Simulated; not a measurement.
Reactions of CH₉BSSi₂, SMILES `BC[SiH2]S[SiH3]`.

Calculated with an electronic-structure code (gas phase, PBE0-D4/def2-TZVP geometries, no zero-point term in ΔE). CBS: MP2 limit from def2 TZ/QZ plus the TZ coupled-cluster correction, frozen cores. This one scheme is used for every species. DFT in def2-TZVPP. For Ge outer-core shells are correlated without core-valence functions, which leaves a few kJ/mol of doubt a bond. Scalar relativity is left out up to krypton. One conformer a species, not always the lowest.

```tsv
reaction	PBE-D4 (kJ/mol)	CCSD(T)/CBS(def2) (kJ/mol)
`BC[SiH2]S[SiH3]` + `O[SiH2]S` → `BO[SiH2]S` + `C[SiH2]S[SiH3]`	-106	-116
`BC[SiH2]S[SiH3]` + `F[SiH2]P` → `F[SiH2]P[SiH3]` + `BC[SiH2]S`	32	35
`BC[SiH2]S[SiH3]` + `NC(F)S` → `BNC(F)S` + `C[SiH2]S[SiH3]`	-115	-121
`BC[SiH2]S[SiH3]` + `[SiH3]P` → `[SiH3]P[SiH3]` + `BC[SiH2]S`	32	34
`BC[SiH2]S[SiH3]` + `NCS` → `BNCS` + `C[SiH2]S[SiH3]`	-140	-140
`BC[SiH2]S[SiH3]` + `[CH3][GeH]([NH2])[F]` → `B[NH][GeH]([CH3])[F]` + `C[SiH2]S[SiH3]`	-117	-122
`BC[SiH2]S[SiH3]` + `[OH][Al]([F])[SH]` → `[F][Al]([SH])[O][SiH3]` + `BC[SiH2]S`	-28	-46
`BC[SiH2]S[SiH3]` + `[OH][GeH3]` → `B[O][GeH3]` + `C[SiH2]S[SiH3]`	-121	-128
`BC[SiH2]S[SiH3]` + `O[SiH2][NH][AlH2]` → `[AlH2][NH][SiH2]O[SiH3]` + `BC[SiH2]S`	-25	-42
`BC[SiH2]S[SiH3]` + `N[SiH3]` → `BN[SiH3]` + `C[SiH2]S[SiH3]`	-119	-123
```

Largest T1 diagnostic: 0.013, for `B[O][GeH3]`.

Wall-clock times of runs on species here (6 to 14 atoms): PBE-D4/def2-TZVPP single point (23 runs), 0.4 to 4.6 s each; PBE0-D4/def2-TZVP vibrational analysis (21 runs), 11 s to 4.8 min each. They ran on 2 to 4 threads of various AMD EPYC, Arm Neoverse and Intel Xeon processors (where recorded). Some hosts were shared, and the program was a development build.
